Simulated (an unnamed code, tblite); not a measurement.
Spin states of mer-FeBr3(NCMe)3 (C6H9Br3FeN3), formally d⁵, each relaxed with PBE-D4/def2-SVP in the unnamed code. Electronic energies in the gas phase.

The xTB rows come from tblite. B3LYP takes the VWN-RPA correlation. Correlated methods freeze 41 core orbitals; core or outer-core shells of Fe, Br are correlated, in sets that lack core-valence functions. Single mean-field runs in def2-TZVP are fitted with def2-universal-jkfit. The name describes the doublet; other states may take another shape.

Doublet geometry:

```xyz
22

Fe   -0.693   -0.483   -0.054
Br   -1.542    0.981    1.684
Br    0.519   -1.697   -1.766
Br   -2.651   -1.822   -0.181
N     0.901    0.613    0.055
C     1.856    1.278    0.129
C     3.038    2.112    0.229
H     2.905    2.872    1.025
H     3.226    2.632   -0.731
H     3.927    1.495    0.473
N    -0.055   -1.656    1.239
C     0.283   -2.430    2.044
C     0.655   -3.418    3.038
H    -0.166   -4.156    3.157
H     0.838   -2.937    4.020
H     1.570   -3.961    2.727
N    -1.439    0.616   -1.354
C    -1.964    1.260   -2.171
C    -2.660    2.026   -3.189
H    -3.655    1.575   -3.381
H    -2.086    2.026   -4.138
H    -2.809    3.073   -2.857
```

Quartet geometry:

```xyz
22

Fe   -0.503   -0.495   -0.584
Br   -1.981   -0.565    1.396
Br    1.379   -0.035   -2.116
Br   -1.895   -1.834   -2.110
N     0.741    0.708    0.797
C     1.378    1.338    1.545
C     2.164    2.120    2.484
H     1.656    2.163    3.469
H     2.297    3.153    2.107
H     3.165    1.665    2.619
N     0.316   -2.099   -0.042
C     0.772   -3.134    0.237
C     1.311   -4.440    0.558
H     0.792   -5.218   -0.038
H     1.170   -4.662    1.635
H     2.394   -4.476    0.324
N    -1.405    1.029   -1.216
C    -2.009    1.921   -1.660
C    -2.782    3.003   -2.236
H    -3.513    2.596   -2.965
H    -2.114    3.715   -2.760
H    -3.334    3.547   -1.443
```

Run but left out: HF/STO-3G, HF/def2-TZVP, MP2/def2-TZVP (doublet: ⟨S²⟩ 1.32 to 2.52, where a pure state has 0.75).

Only these spin states were relaxed. A sextet, which d5 allows, wasn't run and may lie lower.

```csv
level,quartet − doublet (kcal/mol),lowest of these
GFN1-xTB,26.8,doublet
GFN2-xTB,29.7,doublet
r2SCAN-D4/def2-TZVP,9.5,doublet
B3LYP-D4/def2-TZVP,6.2,doublet
PBE0-D4/def2-TZVP,4.0,doublet
```

(1) Estimate the rows for PBE-D4/def2-TZVP, r2SCANh-D4/def2-TZVP, CAM-B3LYP-D4/def2-TZVP, RPA@PBE/def2-TZVP.

(2) How do the metal–ligand distances follow the spin state?

## Answers

(1) 
| level | quartet − doublet (kcal/mol) | lowest of these |
| --- | --- | --- |
| PBE-D4/def2-TZVP | 14.6 | doublet |
| r2SCANh-D4/def2-TZVP | 5.6 | doublet |
| CAM-B3LYP-D4/def2-TZVP | 5.9 | doublet |
| RPA@PBE/def2-TZVP | 7.7 | doublet |

The xTB methods have no term that favours high spin, so they put low spin too low.

(2) 
```csv
state,donor atoms,mean metal–ligand distance (Å),range (Å),Mulliken spin on the metal (PBE0)
doublet,6,2.146,1.86–2.43,1.12
quartet,6,2.230,1.88–2.47,2.81
```

⟨S²⟩ at PBE0-D4/def2-TZVP: doublet 0.78 (pure 0.75), quartet 3.82 (pure 3.75).

Time and hardware: 20 timed runs behind this (inputs of 22 atoms), on 1 to 2 threads of AMD EPYC 7R13, plus one NVIDIA H100 GPU for 16 of the runs. Among them: PBE-D4/def2-TZVP single point in the unnamed code (2 runs), 4.2 to 6.5 s each on one NVIDIA H100 GPU, with 2 threads; PBE0-D4/def2-TZVP single point in the unnamed code (2 runs), 7.5 to 10 s each on one NVIDIA H100 GPU, with 2 threads; r2SCAN-D4/def2-TZVP single point in the unnamed code (2 runs), 7.5 to 10 s each on one NVIDIA H100 GPU, with 2 threads; r2SCANh-D4/def2-TZVP single point in the unnamed code (2 runs), 11 to 13 s each on one NVIDIA H100 GPU, with 2 threads; PBE-D4/def2-SVP relaxation in the unnamed code (2 runs), 21 to 42 s each on one NVIDIA H100 GPU, with 2 threads. Each time covers all that its run computed. The hosts and some GPUs were shared, so the times are rough. The unnamed code was a development build.
